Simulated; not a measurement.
Reactions of C3H10Si2 (`C=C([SiH3])[SiH2]C`).

Calculated with an electronic-structure code (gas phase, PBE0-D4/def2-TZVP geometries, no zero-point term in ΔE). CCSD(T)/CBS is the MP2 limit (def2-TZVPP, def2-QZVPP) plus CCSD(T) − MP2 in def2-TZVPP, frozen cores. This one scheme is used for every species. Functionals use def2-TZVPP. B3LYP here is the variant with VWN-RPA as its local correlation; programs differ in this. Triplets are unrestricted, without spin–orbit coupling. For Se outer-core shells are correlated without core-valence functions, which leaves a few kJ/mol of doubt a bond. Scalar relativity is left out up to krypton. Each species was taken in one conformer, which may not be the lowest.

| reaction | B3LYP-D4 (kcal/mol) |
| --- | --- |
| `C=C([SiH3])[SiH2]C` + `C[SeH]` → `C[SiH2][Se]C` + `C=C[SiH3]` | -13.3 |
| `C=C([SiH3])[SiH2]C` + SiH₄ → `C=C([SiH3])[SiH2][SiH3]` + CH₄ | -2.3 |
| `C=C([SiH3])[SiH2]C` + `C[N](C)[AlH][OH]` → `C[O][AlH][N](C)C` + `C=C([SiH3])[SiH3]` | 22.7 |
| `C=C([SiH3])[SiH2]C` + `BS` → `BSC(=C)[SiH3]` + `C[SiH3]` | 8.0 |
| `C=C([SiH3])[SiH2]C` + `NB(O)F` → `C[SiH2]OB(N)F` + `C=C[SiH3]` | -24.0 |
| `C=C([SiH3])[SiH2]C` → `C=C[SiH3]` + `C[SiH]` | 56.5 |
| `C=C([SiH3])[SiH2]C` + H₂ → `C=C([SiH3])[SiH3]` + CH₄ | -6.4 |
| `C=C([SiH3])[SiH2]C` + BH₃ → `BC(=C)[SiH2]C` + SiH₄ | -6.8 |
| `C=C([SiH3])[SiH2]C` + `[NH2][ZnH]` → `C[SiH2][NH][ZnH]` + `C=C[SiH3]` | -14.3 |
| `C=C([SiH3])[SiH2]C` → `C=C([SiH3])[SiH3]` + `[CH2]` (triplet) | 112.7 |

Give the CCSD(T)/CBS values in the same order. (Best estimate.)

The calculation gave: -14.1, -1.5, 25.2, 8.6, -23.6, 57.8, -5.6, -6.0, -14.5, 114.6 kcal/mol.

Largest T1 diagnostic: 0.016, for `[NH2][ZnH]`.

Wall times of runs on species here (2 to 16 atoms): PBE0-D4/def2-TZVPP single point (22 runs), 0.05 to 5.5 s each on 2 to 4 threads, plus one NVIDIA H100 GPU for 3 of the runs; PBE0-D4/def2-TZVP vibrational analysis (18 runs), 0.15 s to 5.9 min each on 2 to 4 threads, plus one NVIDIA H100 GPU for one of the runs. They ran on various AMD EPYC, Arm Neoverse and Intel Xeon processors (where recorded). Some hosts and some GPUs were shared with other jobs. The program was a development build.
